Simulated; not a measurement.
Neutral bohrium, configuration [Rn] 5f14 6d5 7s2.

All-electron calculation, Dirac Kohn-Sham, LDA (Slater exchange, Perdew-Zunger correlation), spin-unpolarised, spherical densities, finite nucleus; open shells are shared between the two j in proportion to 2j + 1; Fermi nuclear charge, rms radius 5.97 fm (estimated from 0.836 A^(1/3) + 0.57 fm). Program: a radial shooting solver on a logarithmic mesh with Libxc functionals.

Energy parts (Ry):
total: -83545.3203
kinetic: 113616.9212
electron-nucleus: -226207.2701
Hartree: 30286.0708
exchange-correlation: -1241.0423

Orbitals (lengths in bohr, moments of r in powers of bohr; r(max) is where P^2 peaks):
orbital,occ.,eigenvalue (Ry),<1/r>,r(max),small-component weight
1s1/2,2,-12430.63,166.0,0.005951,1.83e-01
2s1/2,2,-2470.358,43.75,0.03782,4.46e-02
2p1/2,2,-2401.971,44.09,0.02539,4.51e-02
2p3/2,4,-1785.948,27.21,0.03653,3.52e-02
3s1/2,2,-652.7093,15.52,0.1081,1.56e-02
3p1/2,2,-619.6975,15.51,0.09878,1.57e-02
3p3/2,4,-472.3449,11.02,0.1205,1.27e-02
3d3/2,4,-420.2950,10.92,0.09140,1.26e-02
3d5/2,6,-393.6729,10.19,0.09685,1.20e-02
4s1/2,2,-180.9604,6.635,0.2394,6.00e-03
4p1/2,2,-165.0858,6.549,0.2338,5.92e-03
4p3/2,4,-123.8791,5.010,0.2741,4.78e-03
4d3/2,4,-98.95086,4.844,0.2602,4.56e-03
4d5/2,6,-91.98129,4.582,0.2709,4.31e-03
4f5/2,6,-59.14345,4.362,0.2228,3.97e-03
4f7/2,8,-57.13371,4.264,0.2274,3.86e-03
5s1/2,2,-44.36934,3.053,0.4802,2.21e-03
5p1/2,2,-37.47006,2.948,0.4863,2.10e-03
5p3/2,4,-26.07644,2.348,0.5641,1.64e-03
5d3/2,4,-15.99388,2.137,0.5882,1.41e-03
5d5/2,6,-14.34455,2.028,0.6113,1.31e-03
6s1/2,2,-7.12889,1.307,0.9780,5.89e-04
6p1/2,2,-4.84804,1.188,1.039,4.98e-04
6p3/2,4,-2.80643,0.9281,1.246,3.32e-04
5f5/2,6,-2.79404,1.596,0.6809,8.57e-04
5f7/2,8,-2.49304,1.551,0.6951,8.18e-04
7s1/2,2,-0.55240,0.4412,2.438,7.38e-05
6d3/2,2,-0.42108,0.6242,1.603,1.49e-04
6d5/2,3,-0.29904,0.5676,1.717,1.23e-04

The highest occupied level is 6d5/2 at -4.069 eV. The density falls to 0.001 e/bohr^3 at r = 4.73 bohr.

Timing: the run behind this took 0.28 s of wall time on one thread (processor not recorded).
